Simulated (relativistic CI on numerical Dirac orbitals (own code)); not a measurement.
# Energy levels of Mt41+

Method of calculation: Dirac-Coulomb-Breit CI, separate exchange-only KLI orbitals for each configuration, a model potential for QED, unscaled Slater integrals (own radial code, finite nucleus).

Configurations in the expansion (outside the closed core [Kr] 4d10): 4f¹⁴5s²5p⁶, 4f¹⁴5s²5p⁵5d, 4f¹⁴5s²5p⁵5f, 4f¹⁴5s5p⁶5d, 4f¹⁴5s²5p⁵5g, 4f¹⁴5s5p⁶5f, 4f¹⁴5s²5p⁵6s, 4f¹⁴5s5p⁶5g, 4f¹⁴5s²5p⁵6p, 4f¹⁴5s²5p⁵6d, 4f¹⁴5s5p⁶6s, 4f¹³5s²5p⁶5d, 4f¹⁴5s²5p⁵6f, 4f¹⁴5s5p⁶6p, 4f¹⁴5p⁶5d5f, 4f¹⁴5p⁶5d², 4f¹⁴5p⁵5d³, 4f¹⁴5p⁵5d²5f, 4f¹⁴5p⁵5d²5g, 4f¹⁴5p⁵5d²6s, 4f¹⁴5p⁶5f², 4f¹⁴5p⁵5d5f², 4f¹⁴5p⁵5f³, 4f¹⁴5p⁵5f²5g, 4f¹⁴5p⁵5f²6s, 4f¹⁴5p⁶5g², 4f¹⁴5p⁵5d5g², 4f¹⁴5p⁵5f5g², 4f¹⁴5p⁵5g³, 4f¹⁴5p⁵5g²6s. Double excitations out of closed p, d and f shells are left out; levels of such configurations are missing from the list, as are those of other unlisted configurations, and high levels can miss mixing partners. These lack a partner that the ground configuration has and come out too high: 4f¹⁴5s²5p⁵6p, 4f¹⁴5s²5p⁵6d, 4f¹³5s²5p⁶5d, 4f¹⁴5s²5p⁵6f.

| No. | Configuration | Term | J | E (10³ cm⁻¹) | % | Lifetime (s) | jj configuration (%) |
| --- | --- | --- | --- | --- | --- | --- | --- |
| 1 | 4f¹⁴5s²5p⁶ | ¹S | 0 | 0.0 | 100 |  | closed (100) |
| 2 | 4f¹⁴5s²5p⁵5d | ³P° | 0 | 1219.9 | 100 |  | 5p3/2^3 5d3/2 (100) |
| 3 | 4f¹⁴5s²5p⁵5d | ³P° | 1 | 1259.0 | 67 | 4.98e-11 | 5p3/2^3 5d3/2 (97) |
| 4 | 4f¹⁴5s²5p⁵5d | ³F° | 3 | 1273.1 | 55 | 1.17e-02 | 5p3/2^3 5d3/2 (100) |
| 5 | 4f¹⁴5s²5p⁵5d | ³D° | 2 | 1282.2 | 54 | 7.06e-03 | 5p3/2^3 5d3/2 (100) |
| 6 | 4f¹⁴5s²5p⁵5d | ³F° | 4 | 1536.0 | 100 | 4.97e-06 | 5p3/2^3 5d5/2 (100) |
| 7 | 4f¹⁴5s²5p⁵5d | ¹D° | 2 | 1553.7 | 47 | 3.31e-06 | 5p3/2^3 5d5/2 (100) |
| 8 | 4f¹⁴5s²5p⁵5d | ³D° | 3 | 1589.9 | 70 | 3.18e-06 | 5p3/2^3 5d5/2 (100) |
| 9 | 4f¹⁴5s²5p⁵5d | ¹P° | 1 | 1718.9 | 56 | 4.66e-13 | 5p3/2^3 5d5/2 (96) |
| 10 | 4f¹⁴5s²5p⁵5d | ³F° | 2 | 2991.7 | 74 | 8.40e-09 | 5p1/2 5p3/2^4 5d3/2 (100) |
| 11 | 4f¹⁴5s²5p⁵5d | ³D° | 1 | 3112.4 | 45 | 1.34e-13 | 5p1/2 5p3/2^4 5d3/2 (99) |
| 12 | 4f¹⁴5s²5p⁵5f | ³D | 1 | 3147.3 | 98 | 7.79e-13 | 5p3/2^3 5f5/2 (98) |
| 13 | 4f¹⁴5s²5p⁵5f | ³D | 2 | 3185.7 | 66 | 7.02e-13 | 5p3/2^3 5f5/2 (87) |
| 14 | 4f¹⁴5s²5p⁵5f | ³G | 4 | 3195.1 | 56 | 6.04e-13 | 5p3/2^3 5f5/2 (100) |
| 15 | 4f¹⁴5s²5p⁵5f | ³F | 3 | 3213.7 | 54 | 5.88e-13 | 5p3/2^3 5f5/2 (99) |
| 16 | 4f¹⁴5s²5p⁵5f | ³G | 5 | 3253.9 | 100 | 8.00e-13 | 5p3/2^3 5f7/2 (100) |
| 17 | 4f¹⁴5s²5p⁵5f | ¹F | 3 | 3272.6 | 48 | 8.41e-13 | 5p3/2^3 5f7/2 (98) |
| 18 | 4f¹⁴5s²5p⁵5d | ³P° | 2 | 3287.3 | 46 | 8.17e-09 | 5p1/2 5p3/2^4 5d5/2 (100) |
| 19 | 4f¹⁴5s²5p⁵5f | ³F | 4 | 3300.4 | 70 | 7.77e-13 | 5p3/2^3 5f7/2 (100) |
| 20 | 4f¹⁴5s²5p⁵5d | ³F° | 3 | 3302.0 | 43 | 8.20e-09 | 5p1/2 5p3/2^4 5d5/2 (100) |
| 21 | 4f¹⁴5s²5p⁵5f | ¹D | 2 | 3325.4 | 64 | 8.85e-13 | 5p3/2^3 5f7/2 (87) |
| 22 | 4f¹⁴5s²5p⁵6s | ³P° | 2 | 3846.3 | 100 | 1.32e-09 | 5p3/2^3 6s (100) |
| 23 | 4f¹⁴5s²5p⁵6s | ¹P° | 1 | 3864.0 | 66 | 2.19e-13 | 5p3/2^3 6s (100) |
| 24 | 4f¹⁴5s5p⁶5d | ³D | 1 | 3946.6 | 98 | 1.53e-13 | 5s 5d3/2 (98) |
| 25 | 4f¹⁴5s5p⁶5d | ³D | 2 | 3963.4 | 68 | 1.74e-13 | 5s 5d3/2 (98) |
| 26 | 4f¹⁴5s5p⁶5d | ³D | 3 | 4221.1 | 98 | 1.78e-13 | 5s 5d5/2 (98) |
| 27 | 4f¹⁴5s5p⁶5d | ¹D | 2 | 4270.4 | 66 | 1.80e-13 | 5s 5d5/2 (93) |
| 28 | 4f¹⁴5s²5p⁵6p | ³P | 1 | 4276.6 | 49 | 2.94e-13 | 5p3/2^3 6p1/2 (100) |
| 29 | 4f¹⁴5s²5p⁵6p | ³D | 2 | 4285.2 | 48 | 2.83e-13 | 5p3/2^3 6p1/2 (95) |
| 30 | 4f¹⁴5s²5p⁵5g | ³F° | 2 | 4795.7 | 99 | 1.08e-12 | 5p3/2^3 5g7/2 (99) |

Energies count from the lowest computed level; ° marks odd parity; lifetimes are radiative, by E1, M1, E2, M2, E3 decay to levels of this space only; some are left blank where a channel outside the calculation adds to the decay or the decay crosses a small, uncertain gap. Filled j subshells are mostly left out of the jj labels.

The mean weight of the leading LS term, summed over parents, in these 30 levels is 70 %, and that of the leading jj configuration (from the same eigenvectors) 98 %, so jj coupling describes them better and the LS labels are nominal.

At this charge energies of transitions that change n are usually good to better than 1 %, and those within a shell (Δn = 0) to a few per cent.

LS names give the leading component of a level, which can be under half, so a name can repeat, a term be missing and a line seem to break the LS rules.

The run behind this needed 4.9 s (wall time) on one thread of Intel Xeon 6975P-C (Granite Rapids). The host was shared, so the time is rough.
